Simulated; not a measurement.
Neutral uranium, configuration [Rn] 5f3 7s2 7p1 (not the ground configuration). All-electron calculation, scalar-relativistic Kohn-Sham, PBE, spin-unpolarised, spherical densities, finite nucleus; Fermi nuclear charge, rms radius 5.8571 fm. Program: a radial shooting solver on a logarithmic mesh with Libxc functionals.

Normalised radial functions P(r) = r R(r), r in bohr:

```
   r/bohr * 5p, o 6p, + 5f (the largest magnitude, 1.11, reaches the edge; | marks zero, & curves that meet)
0.0005464                             &
0.0008972                             &
 0.001473                             &
 0.002419                             &*
 0.003973                             &*
 0.006524                             +o*
  0.01071                             + o  *
  0.01759                             +  o    *
  0.02889                             +   o     *
  0.04744                             |+o  *
  0.07791                     *    o  | +
   0.1269                 *      o    |     +
   0.2084                             |    o    +*
   0.3422                             |   o  +     *
    0.562  *               o +        |
   0.9229   *    +                    | o
    1.516           +            *    |                    o
    2.489                    +        *            o
    4.087                          +  * o
    6.711                             &
    11.02                             &
     18.1                             &
```

5p: eigenvalue -209.69 eV, 3 radial nodes at r = 0.0597, 0.171, 0.405 bohr, <r> = 0.751 bohr, 90 % of the charge inside 1.07 bohr. 6p: eigenvalue -25.628 eV, 4 radial nodes at r = 0.0595, 0.169, 0.390, 0.886 bohr, <r> = 1.81 bohr, 90 % of the charge inside 2.60 bohr. 5f: eigenvalue -5.757 eV, 1 radial node at r = 0.438 bohr, <r> = 1.46 bohr, 90 % of the charge inside 2.38 bohr.

The calculation behind this took 0.17 s of wall time on one thread (processor not recorded).
